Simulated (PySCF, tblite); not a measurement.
# Complex of Zn2+ and 2 × sulfur dioxide

A gas-phase complex of Zn2+ and 2 × sulfur dioxide; charge +2, singlet. The structure comes from a short search (6 tight-binding starts) and was relaxed by PBE0-D3(BJ)/def2-SVPD; another way of binding may lie lower. Frequencies by PBE0-D3(BJ)/def2-SVPD show no clear imaginary mode.

Parts: 1 = Zn2+ ([Zn+2]), atoms 1, charge +2; 2 = sulfur dioxide (O=S=O), atoms 2–4; 3 = sulfur dioxide (O=S=O), atoms 5–7.

Coordinates in Å:
```
Zn1    -0.539   -0.557   -0.179
O2     -0.385   -2.147    0.760
S3      0.174   -2.900    1.973
O4      0.969   -2.081    2.838
O5     -0.804    1.029   -1.095
S6     -0.656    1.846   -2.384
O7     -0.010    1.133   -3.445
```

Contacts between parts, classed by geometry: Zn1···O5 1.851 Å (bond); Zn1···O2 1.853 Å (bond).

The parts are joined by the bonds Zn1–O5 and Zn1–O2, so these are energies of forming such bonds; deforming the relaxed parts to their shape in the adduct costs 9.3 kcal/mol, which the interaction energies leave out.

Interaction energies are complex less parts, with the parts frozen as they stand in it; counterpoise-corrected, in kcal/mol (PySCF).

Q: Give the interaction energy at each level run.

A: 
| level | interaction | superposition error removed |
| --- | --- | --- |
| wB97M-D3(BJ)/def2-SVPD | -192.11 | -5.89 |
| PBE0-D3(BJ)/def2-SVPD | -194.07 | -5.30 |

Q: What holds them together? Decompose the wB97M-D3(BJ)/def2-SVPD energy: frozen parts, their antisymmetrised product, then relaxation.

A: electrostatic -122.2, Pauli repulsion +82.6, orbital relaxation -156.3, dispersion correction -2.0 kcal/mol, which sum to the value before the counterpoise correction; the Pauli term holds the exchange-correlation of the frozen density too. Of the attraction, 56 % is orbital relaxation, 44 % is electrostatic, 1 % is dispersion correction.

The parts were also relaxed and run alone, at the levels used for the complex: shieldings by PBE0/pcSseg-1.

Values alone: shielding of Zn1 (ppm): 2507.0; shielding of O5 (ppm): -407.3; shielding of O2 (ppm): -407.3.

Q: What does binding change?

A: 
```
              property   alone  in the complex  change
shielding of Zn1 (ppm)  2507.0          1998.0  -509.0
 shielding of O5 (ppm)  -407.3           -60.3  +347.0
 shielding of O2 (ppm)  -407.3           -61.5  +345.8
```

Q: What are the binding energy from relaxed parts (wB97M-D3(BJ)/def2-SVPD), and ΔH and ΔG of association at 298.15 K and 1 atm?

A: -182.81 kcal/mol, -180.95 with zero-point energy; ΔH -181.1 and ΔG -162.8 kcal/mol, from harmonic vibrations by PBE0-D3(BJ)/def2-SVPD with low modes damped.

Multiply charged ions in the gas phase bind far more strongly than in solution.

Cost (inputs of 7 atoms), wall time on one thread of Arm Neoverse V1: PBE0/pcSseg-1 NMR shielding in PySCF, 20 s. The hosts were shared, so the times are rough.
